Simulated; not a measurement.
A set of 12 reactions (hydrogenolysis), with CCSD(T)/CBS values in kJ/mol:

```csv
reaction,ΔE
`FC[SiH]([SiH3])Cl` + H₂ → `[SiH3][SiH2]Cl` + `CF`,-35.9
`[OH][InH][NH][SiH3]` + H₂ → `[OH][InH2]` + `N[SiH3]`,17.5
`N#CC1=CCCCC1` + H₂ → `C1=CCCCC1` + `C#N`,-10.7
`B[C](=C)[AlH2]` + H₂ → `C=[CH][AlH2]` + BH₃,5.7
`CCCCCCCCCCC` + H₂ → `CCCCCCC` + `CCCC`,-61.2
`N[Si@@H](Cl)[Si@@H](N)Cl` + H₂ → `N[SiH2][SiH](N)Cl` + HCl,100.0
`O=C=NCO` + H₂ → CH₃OH + `N=C=O`,-62.9
`O=[CH][Ga]([OH])[OH]` + H₂ → `[OH][GaH][OH]` + `C=O`,-42.9
`[NH2][ZnH]` + H₂ → `[ZnH2]` + NH₃,5.4
`CO[SiH2]C` + H₂ → `CO[SiH3]` + CH₄,-20.2
`COC(C)S` + H₂ → `CCS` + CH₃OH,-69.4
`CB(Cl)Cl` + H₂ → `ClBCl` + CH₄,-13.6
```

Calculated with an electronic-structure code (gas phase, PBE0-D4/def2-TZVP geometries, no zero-point term in ΔE). CCSD(T)/CBS adds triple-zeta CCSD(T) − MP2 to the extrapolated MP2 energy (def2 sets, frozen cores). This one scheme is used for every species. Functionals use def2-TZVPP. B3LYP here is the variant with VWN-RPA as its local correlation; programs differ in this. Elements past krypton have def2 core potentials. For Ga, In outer-core shells are correlated without core-valence functions, which leaves a few kJ/mol of doubt a bond. Scalar relativity is left out up to krypton. One conformer a species, not always the lowest.

Question: Give the mean, mean absolute and largest difference (level minus CCSD(T)/CBS, kJ/mol) for: PBE-D4, r2SCAN-D4, PBE0-D4, B3LYP-D4, ωB97M-V, r2SCAN, B3LYP, SCS-MP2/def2-TZVPP, CCSD/def2-TZVPP, CCSD(T)/def2-TZVPP, HF/def2-QZVPP, MP2/def2-QZVPP, SCS-MP2/def2-QZVPP, MP2/CBS(def2). (Estimate.)

Answer: Computed: 
```
             level   mean  mean absolute  largest
            PBE-D4    3.9            7.2     16.0
         r2SCAN-D4    3.1            5.9     14.4
           PBE0-D4   -1.1            4.3    -16.8
          B3LYP-D4   -1.0            4.5    -13.0
           ωB97M-V   -1.5            3.0    -14.3
            r2SCAN    1.2            5.3     12.7
             B3LYP  -10.5           10.5    -27.2
SCS-MP2/def2-TZVPP   -2.0            2.9     -4.6
   CCSD/def2-TZVPP   -7.3            7.3    -11.6
CCSD(T)/def2-TZVPP   -2.1            2.6     -7.2
     HF/def2-QZVPP  -24.6           24.6    -37.4
    MP2/def2-QZVPP    5.2            5.2      9.1
SCS-MP2/def2-QZVPP   -1.0            2.2     -3.5
     MP2/CBS(def2)    6.0            6.0     11.0
```

The largest T1 diagnostic in the set is 0.018, for `N=C=O` (customary mark 0.02).

CCSD(T)/CBS is a level of theory with its own doubt, and the functionals carry their triple-zeta basis error, so these figures describe this set and don't rank the functionals.

Wall-clock times of runs on species here (2 to 35 atoms): PBE-D4/def2-TZVPP single point (35 runs), 0.1 to 25 s each on 2 to 11 threads, plus one NVIDIA H100 GPU for 5 of the runs; r2SCAN-D4/def2-TZVPP single point (35 runs), 0.2 to 20 s each on 2 to 11 threads, plus one NVIDIA H100 GPU for 5 of the runs; PBE0-D4/def2-TZVP relaxation (35 runs), 0.15 s to 2.2 min each on 2 to 11 threads, plus one NVIDIA H100 GPU for 6 of the runs; PBE0-D4/def2-TZVP vibrational analysis (30 runs), 0.15 s to 3.4 min each on 2 to 4 threads, plus one NVIDIA H100 GPU for 2 of the runs. They ran on various AMD EPYC, Arm Neoverse and Intel Xeon processors (where recorded). Some hosts and some GPUs were shared, and the program was a development build.
